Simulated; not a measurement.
Reactions of C2H3FSi (`C#C[SiH2]F`).

Gas-phase electronic energies from the program, PBE0-D4/def2-TZVP geometries. CBS: MP2 limit from def2 TZ/QZ plus the TZ coupled-cluster correction, frozen cores. This one scheme is used for every species. One conformer a species, not always the lowest.

```csv
reaction,MP2/CBS(def2) (kJ/mol),CCSD/CBS(def2) (kJ/mol),CCSD(T)/CBS(def2) (kJ/mol)
`C#C[SiH2]F` + `BO` → `BO[SiH2]C#C` + H–F,43,46,45
`C#C[SiH2]F` + `O[SiH2][SiH3]` → `F[SiH2]O[SiH2][SiH3]` + `C#C`,-91,-95,-92
`C#C[SiH2]F` + `[NH2][AlH2]` → `F[SiH2][NH][AlH2]` + `C#C`,-38,-39,-39
`C#C[SiH2]F` + `FCOC(F)(F)F` → `C#C[SiH](F)CF` + `OC(F)(F)F`,-42,-39,-39
`C#C[SiH2]F` + `BB` → `BB[SiH2]F` + `C#C`,54,46,45
```

Largest T1 diagnostic: 0.014, for `BO`.

Wall times of runs on species here: PBE0-D4/def2-TZVP vibrational analysis (13 runs), 1.2 s to 4.4 min each. They ran on 2 to 4 threads of various AMD EPYC, Arm Neoverse and Intel Xeon processors (where recorded). Some shared hosts; development build.
